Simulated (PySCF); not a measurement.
# Computed spin Hamiltonian

Species: C5H11OS (doublet state).
Cartesian coordinates in Å at the GFN2-xTB level; atoms count from 1:
```
atom  x, y, z in Å
C1    -0.256    2.117   -0.496
O2    -0.322    0.803   -0.838
C3    -0.489   -0.145    0.169
C4    -1.710    0.111    1.046
C5    -0.565   -1.509   -0.504
S6     0.992   -0.093    1.328
C7     2.340   -0.328    0.139
H8     0.001    2.753   -1.321
H9    -0.029    2.393    0.517
H10   -2.604    0.135    0.424
H11   -1.619    1.059    1.569
H12   -1.802   -0.683    1.781
H13   -1.497   -1.589   -1.060
H14   -0.525   -2.294    0.246
H15    0.259   -1.633   -1.202
H16    2.461   -1.385   -0.084
H17    2.117    0.238   -0.760
H18    3.239    0.057    0.609
```

The hyperfine couplings belong to this conformer and change with its torsions.

The species is `[CH2]OC(C)(C)SC` [radical].

Theory: PySCF 2.14.0, UKS B3LYP, pcH-1 on C H O S, non-relativistic, mean-field spin-orbit, GIAO. One conformer (not necessarily the lowest) at the GFN2-xTB geometry, without solvent, vibrations or thermal averaging. Couplings are sensitive to structure, and on GFN2-xTB geometries they can be far from those on DFT ones. No stability test was run, so a lower SCF solution isn't excluded.

* g1, g2, g3: 2.00285, 2.00375, 2.00563
* g_iso: 2.00407
* Form of g: rhombic: the two nearest values differ by 32 % of g3 − g1
* ⟨S²⟩: 0.7533 (exact 0.7500)
* α and β electrons: 33, 32
* HOMO–LUMO gap, α and β orbitals: 5.73, 5.02 eV
* Basis functions: 295

Isotropic coupling and dipolar principal values T1 to T3, in G (MHz turned into gauss with g_iso; 10 G = 1 mT):

```tsv
atom	isotope	a_iso	of which spin–orbit	T1	T2	T3	Mulliken spin population
C1	13C	48.6	0.0	-27.3	-26.7	54.0	0.94
O2	17O	-7.3	0.0	-22.1	10.5	11.5	0.11
C3	13C	-1.6	0.0	-0.6	-0.4	0.9	-0.01
C4	13C	-0.1	0.0	-0.7	0.0	0.6	0.01
C5	13C	-0.5	0.0	-0.2	-0.1	0.3	0.00
S6	33S	0.0	0.0	-1.1	-1.0	2.0	0.03
C7	13C	-0.3	0.0	-0.1	-0.1	0.3	0.00
H8	1H	-16.5	0.0	-12.7	-0.4	13.1	-0.04
H9	1H	-15.0	0.0	-12.7	-0.3	13.0	-0.04
H10	1H	-0.3	0.0	-0.9	-0.8	1.7	0.00
H11	1H	0.5	0.0	-1.5	-1.1	2.5	0.00
H12	1H	-0.8	0.0	-0.6	-0.5	1.1	0.00
H13	1H	-0.1	0.0	-0.6	-0.5	1.1	0.00
H14	1H	-0.4	0.0	-0.4	-0.3	0.7	0.00
H15	1H	-0.1	0.0	-0.6	-0.6	1.2	0.00
H16	1H	-0.1	0.0	-0.3	-0.3	0.7	0.00
H17	1H	0.1	0.0	-1.1	-0.8	1.9	0.00
H18	1H	0.2	0.0	-0.4	-0.3	0.7	0.00
```

The largest Mulliken spin populations are on C1 (+0.94) and O2 (+0.11). C1 is the only atom above +0.15. The angles at C1 add up to 354.2°, so it is nearly planar; its axial dipolar tensor and the negative couplings of its protons fit spin in a p orbital normal to that plane.

Under fast tumbling the dipolar parts average out, and these isotropic splittings remain: 1 × 1H (H8, I = 1/2, 2 lines) with 1.65 mT and 1 × 1H (H9, I = 1/2, 2 lines) with 1.50 mT.

H8 and H9 aren't averaged: C1 is flat or nearly so (angle sum 354°), and its turn about the short C1–O2 bond (1.36 Å) is taken as slow.

The 17O coupling of O2 (-20.6 MHz) shows only in satellite lines or after enrichment, since that isotope makes up about 0.038 % of natural oxygen.

The 13C coupling of C1 (136.3 MHz) shows only in satellite lines or after enrichment, since that isotope makes up about 1.07 % of natural carbon.

The spin density at the nucleus, in bohr⁻³, is negative for H8 (-0.0104), H9 (-0.0094) and C3 (-0.0041), for instance. A restricted open-shell determinant has no negative spin density anywhere; here it arises because α and β orbitals differ (spin polarisation).

Time and hardware: the PySCF run behind this (18 atoms in its input) took 1.8 min of wall time on one thread of Arm Neoverse V2, with a peak memory of 0.97 GiB. The host was shared with other jobs.
